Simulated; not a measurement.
Starting geometry of a relaxation: CH10Si3 (intended: SMILES C[SiH]([SiH3])[SiH3]), flat 2D drawing with 0.05 A of noise.

```xyz
14

C      0.2079    -1.5732    -0.0106
Si     0.0057     0.6492     0.0062
Si    -2.2112     0.2423    -0.0046
Si     1.9796     0.9988    -0.0262
H     -0.8195    -1.8287    -0.0027
H      1.4290    -1.5173     0.0142
H      0.4486    -2.5710     0.0178
H     -0.3819     2.1005    -0.0093
H     -2.0592    -1.1675     0.0420
H     -2.4595     1.6368    -0.0470
H     -3.6388    -0.0718    -0.0548
H      1.7655     2.3828    -0.0361
H      2.2689    -0.5179     0.1087
H      3.4648     1.2371     0.0023
```
Charge 0, spin multiplicity 1.

Q: Describe the outcome of relaxing it with PBE0/def2-TZVP, restricted.

A: After 31 energy evaluations the energy has fallen by 1412.4 kJ/mol and the intended bonds are there. The end point (Cs): minimum.

Final geometry:
Bond lengths (Å): C1–Si2 1.885, C1–H5 1.092, C1–H6 1.092, C1–H7 1.092, Si2–Si3 2.344, Si2–Si4 2.344, Si2–H8 1.494, Si3–H9 1.490, Si3–H10 1.488, Si3–H11 1.490, Si4–H12 1.488, Si4–H13 1.490, Si4–H14 1.490; angles (°): Si2–C1–H5 110.9, Si2–C1–H6 110.7, Si2–C1–H7 110.7, H5–C1–H6 108.2, H5–C1–H7 108.2, H6–C1–H7 108.2, C1–Si2–Si3 111.3, C1–Si2–Si4 111.3, C1–Si2–H8 109.6, Si3–Si2–Si4 109.3, Si3–Si2–H8 107.6, Si4–Si2–H8 107.6, Si2–Si3–H9 111.1, Si2–Si3–H10 110.6, Si2–Si3–H11 110.4, H9–Si3–H10 108.4, H9–Si3–H11 108.0, H10–Si3–H11 108.3, Si2–Si4–H12 110.6, Si2–Si4–H13 111.1, Si2–Si4–H14 110.4, H12–Si4–H13 108.4, H12–Si4–H14 108.3, H13–Si4–H14 108.0.

Bonds are judged by distance (1.2 times the sum of covalent radii, 1.32 for bridging hydrogen, 1.5 where pieces are held stiffly; atoms across a flat four-ring of two O, N, S or halogen bridges, and doubly bridged s-block atoms, are not joined).
